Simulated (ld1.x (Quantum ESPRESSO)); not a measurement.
Logarithmic derivatives: Ni, TM

```json
{
  "Element": "nickel",
  "Generator": "ld1.x (Quantum ESPRESSO) 7.5",
  "Type": "norm-conserving Troullier–Martins (Kleinman–Bylander form)",
  "Functional": "PBEsol",
  "Relativity": "scalar-relativistic",
  "Frozen core": "[Ne]",
  "Valence charge": "18",
  "Reference configuration": "3s2 3p6 3d9 4s1 4p0",
  "Partial waves": "3s (bound): rc 0.70 bohr; 3d (bound): rc 1.30 bohr; 3p (bound): rc 1.20 bohr",
  "Local potential": "the p channel",
  "Core correction": "none"
}
```

Occupied shells without a wave of their own: 4s. They enter only through the test configuration that unscreens the potential.

The phase is arctan(r·u′/u) with u = r·R(r), unwrapped; energies in Ry, scanned from -10 to 5 Ry. A pole is an energy at which the radial function vanishes at the test radius. The pseudo phase is shifted by a multiple of π to meet the all-electron one at the reference energy, and phase errors are pseudo minus all-electron; the curves can meet again beyond the range given. Levels narrower than the energy grid can be missing from the lists of poles.

For each channel, where are the poles, and over which energies does the pseudopotential scatter like the atom?

| channel | radius (bohr) | reference energy (Ry) | poles, all-electron | poles, pseudo | unbroken range about the reference energy with phases within 0.05 rad | phase error 1 Ry above the reference energy (rad) |
| --- | --- | --- | --- | --- | --- | --- |
| s | 1.40 | -7.77 | -7.07 | -7.08 | below 2.3 | -0.000 |
| p | 1.40 | -4.88 | -3.95 | -3.95 | below 4.2 | -0.000 |
| d | 1.40 | -0.34 | 1.12 | 1.14 | the whole range | +0.003 |

Phases in the p channel:

```csv
E (Ry),all-electron,pseudo
-10.00,1.295,1.295
-9.52,1.282,1.281
-9.04,1.265,1.265
-8.56,1.244,1.244
-8.08,1.217,1.217
-7.60,1.180,1.180
-7.12,1.125,1.125
-6.64,1.032,1.032
-6.16,0.841,0.840
-5.68,0.302,0.300
-5.20,-0.799,-0.799
-4.72,-1.319,-1.319
-4.24,-1.507,-1.508
-3.76,-1.601,-1.602
-3.28,-1.660,-1.661
-2.80,-1.702,-1.703
-2.32,-1.735,-1.736
-1.84,-1.764,-1.765
-1.36,-1.790,-1.792
-0.88,-1.815,-1.817
-0.40,-1.841,-1.843
0.08,-1.867,-1.871
0.56,-1.896,-1.901
1.04,-1.928,-1.934
1.52,-1.965,-1.972
2.00,-2.007,-2.017
2.48,-2.058,-2.072
2.96,-2.121,-2.140
3.44,-2.200,-2.227
3.92,-2.303,-2.341
4.40,-2.440,-2.495
4.88,-2.623,-2.703
```

Run time: the run behind this took 3.5 s (wall time) on one thread (processor not recorded).
